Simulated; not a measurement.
**Abstraction of H: C2H3F3 + C2H3F2Si → C2H2F3 + C2H4F2Si**

Species: C2H3F3 (1,1,1-trifluoroethane) `CC(F)(F)F`, singlet; C2H3F2Si `[H]/[C]=C\[SiH](F)F`, doublet; C2H2F3 `[CH2]C(F)(F)F`, doublet; C2H4F2Si `C=C[SiH](F)F`, singlet. A radical takes H: the energy is the difference in strength between two C–H bonds in different surroundings.

Shapes, held fixed at every level: PBE0-D4/def2-TZVP. Flexible molecules stand in one conformer, not always the lowest. Programs: an electronic-structure code. The zero-point and thermal change to 298 K, harmonic and unscaled (PBE0-D4/def2-TZVP), is -2.0 kJ/mol.

```csv
level,kind,ΔH(298 K) (kJ/mol),core time (sum over the molecules)
HF/def2-TZVPP,Hartree–Fock,-9.3,–
SPW92/def2-TZVPP,LDA,-0.1,15 s
PBE-D4/def2-TZVPP,GGA,-7.3,29 s
B3LYP-D4/def2-TZVPP,global hybrid,-11.4,44 s
BHLYP-D4/def2-TZVPP,global hybrid,-13.8,36 s
wB97M-V/def2-TZVPP,range-separated hybrid,-9.4,1.9 min
wB97X-V/def2-TZVPP,range-separated hybrid,-8.9,89 s
B2PLYP/def2-TZVPP,double hybrid,-10.5,56 s
```

B2PLYP/def2-TZVPP gives ΔH(298 K) = -10.5 kJ/mol; the levels span -13.8 to -0.1. The median of the levels is -9.4. No measured value is set beside it here. Spin contamination: C2H3F2Si (⟨S²⟩ up to 0.92). Open shells run unrestricted unless RO is named. Core time is wall time times threads, on shared x86 and Arm servers, and rough.

Timing: 36 timed runs behind this (inputs of 7 to 9 atoms) needed 0.7 s to 10 min of wall time each (median 4.6 s), on 2 to 4 threads (processor not recorded). For example: PBE-D4/def2-TZVPP single point (4 runs), 1.3 to 4 s each; PBE0-D4/def2-TZVP vibrational analysis (4 runs), 59 s to 3.5 min each. The times give a sense of scale, and aren't a controlled comparison. The program was a development build.
